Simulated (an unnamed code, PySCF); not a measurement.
Here is a job for PySCF.
```python
from pyscf import gto, scf, cc

mol = gto.Mole()
mol.atom = '''
    C     2.43514295    0.88469439    0.24960164
    C     1.25202252   -0.05707658    0.05223862
    N     1.59908052   -1.26757258   -0.30472766
    N     0.09127460    0.52595407    0.28490719
    C    -1.10958479   -0.23665400    0.14122902
    C    -2.20885540    0.42007346    0.98949263
    C    -1.58345379   -0.30932002   -1.32776609
    H     2.45538335    1.25168778    1.27588481
    H     3.36009280    0.35321257    0.03469764
    H     2.34458646    1.74425018   -0.41447242
    H     0.78004090   -1.87455714   -0.42006049
    H    -1.00531338   -1.29150821    0.49975368
    H    -2.35369294    1.44633356    0.65881731
    H    -1.90553040    0.43844084    2.03408503
    H    -3.15238990   -0.12281531    0.90124306
    H    -2.50955621   -0.88225716   -1.42190283
    H    -1.74677290    0.69874870   -1.70597817
    H    -0.81096246   -0.78050967   -1.93209930
'''
mol.basis = 'sto-3g'
mol.charge = -1
mol.verbose = 4
mol.build()

mf = scf.RHF(mol)
mf.kernel()

mycc = cc.CCSD(mf, frozen=7)
mycc.kernel()
et = mycc.ccsd_t()
print('E(CCSD(T)) = %.10f' % (mycc.e_tot + et))
```

Convert this to an input for the unnamed code.

Several could match; the one computed here: 
Unnamed-code input:
```yaml
crystal:
  periodic: [false, false, false]
  atoms:
    - {symbol: C, position_ang: [2.43514295, 0.88469439, 0.24960164]}
    - {symbol: C, position_ang: [1.25202252, -0.05707658, 0.05223862]}
    - {symbol: N, position_ang: [1.59908052, -1.26757258, -0.30472766]}
    - {symbol: N, position_ang: [0.09127460, 0.52595407, 0.28490719]}
    - {symbol: C, position_ang: [-1.10958479, -0.23665400, 0.14122902]}
    - {symbol: C, position_ang: [-2.20885540, 0.42007346, 0.98949263]}
    - {symbol: C, position_ang: [-1.58345379, -0.30932002, -1.32776609]}
    - {symbol: H, position_ang: [2.45538335, 1.25168778, 1.27588481]}
    - {symbol: H, position_ang: [3.36009280, 0.35321257, 0.03469764]}
    - {symbol: H, position_ang: [2.34458646, 1.74425018, -0.41447242]}
    - {symbol: H, position_ang: [0.78004090, -1.87455714, -0.42006049]}
    - {symbol: H, position_ang: [-1.00531338, -1.29150821, 0.49975368]}
    - {symbol: H, position_ang: [-2.35369294, 1.44633356, 0.65881731]}
    - {symbol: H, position_ang: [-1.90553040, 0.43844084, 2.03408503]}
    - {symbol: H, position_ang: [-3.15238990, -0.12281531, 0.90124306]}
    - {symbol: H, position_ang: [-2.50955621, -0.88225716, -1.42190283]}
    - {symbol: H, position_ang: [-1.74677290, 0.69874870, -1.70597817]}
    - {symbol: H, position_ang: [-0.81096246, -0.78050967, -1.93209930]}
basis:
  gaussian:
    orbitals: STO-3G
total_charge: -1
magnetization: {spin_polarized: false}
correlation: {method: ccsd_t, electrons: outside_noble_gas}
accuracy: high
```

Both were run: PySCF gave -301.185644 Eh and the unnamed code -301.185644 Eh, 0.000 mEh apart.
